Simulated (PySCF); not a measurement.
In(H)(OH)2(SH2) (H₅InO₂S), SMILES S.[OH][InH][OH] (of its parts, which are bonded in the computed structure), neutral, multiplicity 1. Atoms are numbered in the order given.

```xyz
9

In    -0.6423    -0.2628     0.0000
H     -1.4039    -1.8026     0.0000
O     -0.3262     0.9612     1.5915
H     -0.6852     0.6251     2.4235
O     -0.3262     0.9612    -1.5915
H     -0.6852     0.6251    -2.4235
S      2.2418    -0.2011     0.0000
H      1.7990     0.6345     0.9825
H      1.7990     0.6345    -0.9825
```
Charge 0, spin multiplicity 1.

Geometry: B3LYP-D3(BJ)/def2-SVP. The structure was generated by enumeration; whether it is a known compound was not checked. The def2 effective core potentials stand for the cores of In; spin–orbit coupling is left out. One conformer was computed; it need not be the lowest.

Calculation: PBE/def2-TZVP run with PySCF.

Gas-phase values at a fixed geometry.

Computed frontier levels, gap, dipole moment and polarisability:
```
Property                                                                                                        Value
---------------------------------------------------------------------------------------------  ----------------------
highest occupied level                                                                                       -6.32 eV
lowest empty level                                                                                           -1.61 eV
orbital gap                                                                                                   4.72 eV
dipole moment                                                                                                  2.24 D
quadrupole, principal values (traceless, Buckingham form, about the centre of nuclear charge)  -10.05, 2.13, 7.91 D·Å
mean static polarisability                                                                      69.7 bohr³ (10.33 Å³)
polarisability, principal values                                                               61.4, 66.0, 81.7 bohr³
```
